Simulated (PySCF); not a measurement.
Q: What does the PBE0-D3(BJ)/def2-SVP structure of `[AsH3+][GaH2-][CH]1CCCC1` look like in three dimensions?

A: 
```xyz
21
C5H14AsGa angstrom
As     2.8433    0.5393   -0.1686
Ga     1.2220   -0.9628   -1.6777
C     -0.4523   -0.5890   -0.6652
C     -0.4964   -1.0315    0.7994
C     -1.7609   -0.3668    1.3713
C     -2.0190    0.8740    0.4835
C     -0.8951    0.8738   -0.5680
H      3.5877    1.7184   -0.7547
H      2.3038    1.2651    1.0443
H      4.0326   -0.0874    0.5247
H      1.9880   -2.3244   -1.4282
H      1.4807   -0.1997   -3.0388
H     -1.2455   -1.1414   -1.2084
H     -0.4877   -2.1249    0.9255
H      0.3934   -0.6500    1.3353
H     -1.6488   -0.1077    2.4356
H     -2.6114   -1.0637    1.3098
H     -2.9983    0.7917   -0.0130
H     -2.0429    1.8093    1.0641
H     -0.0571    1.4999   -0.2075
H     -1.2058    1.3006   -1.5339
```

Any rigid rotation of these coordinates is as good. Atoms count from 1 in this order. Ga2 (gallium bonded to As, C and 2 H) has angles from 95.8° to 119.2°. The 5-membered ring C3–C4–C5–C6–C7 has internal angles of 102.0° to 105.7° (sum 523°, against 540° for a flat polygon); it is puckered, 0.18 Å rms from its mean plane, widest ring torsion 40°. Of the pairs four or more bonds apart, As1···H20 is among the closest relative to their van der Waals radii: 3.06 Å, 100 % of the sum of Bondi's values. As1 (arsenic bonded to Ga and 3 H) has angles from 96.4° to 121.1°.

Bonds between heavy atoms (Å): As1–Ga2 2.676, Ga2–C3 1.992, C3–C4 1.531, C4–C5 1.539, C5–C6 1.547, C6–C7 1.539, C3–C7 1.531.

Method used: PBE0-D3(BJ)/def2-SVP geometry optimisation, gas phase in PySCF.

Point group: near Cs, missed by 0.09 Å at most; the miss may be what the optimiser left on a soft mode. No PBE0-D3(BJ)/def2-SVP frequencies stand behind this structure, so it isn't proved a minimum. One conformer, not necessarily the lowest (As1–Ga2–C3–C4 -62°, Ga2–C3–C4–C5 169°, C3–C4–C5–C6 -25°, C4–C5–C6–C7 0°, C5–C6–C7–C3 25°).

Run time: the PBE0-D3(BJ)/def2-SVP geometry optimisation behind this (21 atoms in its input) took 11 min (wall time) on one thread of Intel Xeon at 2.5 GHz, with a peak memory of 0.94 GiB. The host was shared with other jobs.
